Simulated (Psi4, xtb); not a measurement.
Interaction energy at the lowest point of the other level's approach curve of weakly bound pairs, at GFN1-xTB and at SAPT0.

Values in kJ/mol, from Psi4 and xtb. Where two bases are given, the first is that of GFN1-xTB. SAPT0 is a level with its own limits. The orientations were chosen at GFN2-xTB, which favours that level's own wells.

```csv
system,basis,GFN1-xTB,SAPT0,GFN1-xTB − SAPT0
O=C=S.[GeH4] singlet,— / jun-cc-pVDZ,-18.4,-2.1,-16.4
CC.O=S=O singlet,— / jun-cc-pVDZ,-4.5,-2.2,-2.3
CC(C)=O.O=S=O singlet,— / jun-cc-pVDZ,-30.5,-30.2,-0.3
CCC.O[SiH3] singlet,— / jun-cc-pVDZ,-6.7,-4.5,-2.2
CC.O=C=S singlet,— / jun-cc-pVDZ,-3.1,-2.2,-0.9
B1NBNBN1.c1ccsc1 singlet,— / jun-cc-pVDZ,-11.0,-10.5,-0.5
ClCl.[SiH3][SiH3] singlet,— / jun-cc-pVDZ,-3.4,-0.9,-2.4
F[Si](F)(F)F.O=S=O singlet,— / jun-cc-pVDZ,-10.8,-9.0,-1.8
B1NBNBN1.CC(C)=O singlet,— / jun-cc-pVDZ,-10.8,-7.4,-3.3
FF.[SiH4] singlet,— / jun-cc-pVDZ,-2.1,-0.5,-1.6
```

What do these rows say about the size and sign of the difference from SAPT0?

The mean difference from SAPT0 is -3.2 kJ/mol (median -2.0) and the mean absolute one 3.2 kJ/mol (median 2.0); GFN1-xTB lies above in 0 and below in 10 of 10 cases. It is closest for CC(C)=O.O=S=O singlet (-0.3), B1NBNBN1.c1ccsc1 singlet (-0.5), CC.O=C=S singlet (-0.9) and furthest off for O=C=S.[GeH4] singlet (-16.4), B1NBNBN1.CC(C)=O singlet (-3.3), ClCl.[SiH3][SiH3] singlet (-2.4).
